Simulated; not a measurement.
Reactions of C₂H₆InNO (`[CH3][In]([NH2])[CH]=O`).

Gas-phase electronic energies from the program, PBE0-D4/def2-TZVP geometries. CCSD(T)/CBS adds triple-zeta CCSD(T) − MP2 to the extrapolated MP2 energy (def2 sets, frozen cores). This one scheme is used for every species. def2 core potentials past Kr. For Br, Ge, In, Te outer-core shells are correlated without core-valence functions, which leaves a few kJ/mol of doubt a bond. Scalar relativity is left out up to krypton. Each species was taken in one conformer, which may not be the lowest.

Order these by ΔE at CCSD(T)/CBS, lowest first. (Estimate.)
A. `[CH3][In]([NH2])[CH]=O` + `CC(=O)O` → `[CH3][In]([NH2])[OH]` + `CC(=O)C=O`
B. `[CH3][In]([NH2])[CH]=O` + HBr → `[CH3][In]([NH2])[Br]` + `C=O`
C. `[CH3][In]([NH2])[CH]=O` + H₂Te → `[CH3][In]([NH2])[TeH]` + `C=O`
D. `[CH3][In]([NH2])[CH]=O` + `[Cl][GeH2][Br]` → `[CH3][In]([NH2])[Br]` + `O=[CH][GeH2][Cl]`
E. `[CH3][In]([NH2])[CH]=O` + `NB(F)F` → `[CH3][In]([NH2])[NH2]` + `O=CB(F)F`
F. `[CH3][In]([NH2])[CH]=O` + `CO[Si](N)(O)O` → `C[O][In]([CH3])[NH2]` + `N[Si](O)(O)C=O`
G. `[CH3][In]([NH2])[CH]=O` + `CCB(F)F` → `[CH3][In]([CH3])[NH2]` + `O=CCB(F)F`
H. `[CH3][In]([NH2])[CH]=O` + `O[SiH3]` → `[CH3][In]([NH2])[O][SiH3]` + `C=O`

B (-42.9 kcal/mol), C (-39.3 kcal/mol), H (-22.2 kcal/mol), D (-18.9 kcal/mol), G (-10.8 kcal/mol), A (-8.3 kcal/mol), F (+16.5 kcal/mol), E (+21.6 kcal/mol).

Largest T1 diagnostic: 0.016, for `[CH3][In]([NH2])[CH]=O`.

Wall times of runs on species here: PBE0-D4/def2-TZVP vibrational analysis (20 runs), 1.5 s to 3.9 min each. They ran on 2 to 4 threads of various AMD EPYC, Arm Neoverse and Intel Xeon processors (where recorded), plus one NVIDIA H100 GPU for 3 of the runs. Some shared hosts and GPUs; development build.
